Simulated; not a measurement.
The numbers below are computed, except where a source is named.
All-electron atom: Mc I in [Rn] 5f13 6d10 7s2 7p4 (a chosen configuration; the ground configuration is not known).

Level of theory: scalar-relativistic Kohn-Sham, PBE, spin-unpolarised, spherical densities, finite nucleus; Fermi nuclear charge, rms radius 6.1 fm (estimated from 0.836 A^(1/3) + 0.57 fm) (a radial shooting solver on a logarithmic mesh with Libxc functionals).

Energy parts (eV):
part                       energy
total                 -1372062.65
kinetic                1862020.22
electron-nucleus      -3696192.57
Hartree                 481638.46
exchange-correlation    -19528.76

Orbitals (lengths in bohr, moments of r in powers of bohr; <r^-3> diverges for s and p1/2):
orbital  occ.  eigenvalue (eV)  <r^-3>   <1/r>
1s          2        -206867.8       -   201.2
2s          2        -42709.51       -   47.48
2p          6        -31434.31  132400   32.56
3s          2        -11539.76       -   16.76
3p          6        -8543.931   35270   12.76
3d         10        -6827.771    2963   11.41
4s          2        -3357.008       -   7.305
4p          6        -2388.895   10370   5.823
4d         10        -1736.817   824.5   5.190
4f         14        -1145.638   193.6   4.819
5s          2        -908.5948       -   3.473
5p          6        -583.5995    3034   2.802
5d         10        -342.8453   216.2   2.402
5f         13        -123.8885   39.00   1.992
6s          2        -185.7211       -   1.621
6p          6         -93.0388   676.2   1.250
6d         10         -26.4360   32.69  0.9164
7s          2         -20.9384       -  0.6508
7p          4          -5.1888   62.67  0.4114

The highest occupied level is 7p at -5.189 eV. Summed over all electrons, <r^2> = 98.26 bohr^2, which gives a Langevin (diamagnetic) susceptibility term of -77.8 x 10^-6 cm^3/mol. The electron density at the nucleus is 5.385e+07 e/bohr^3 (large components only).

Run time: the run behind this needed 0.26 s of wall time on one thread (processor not recorded).
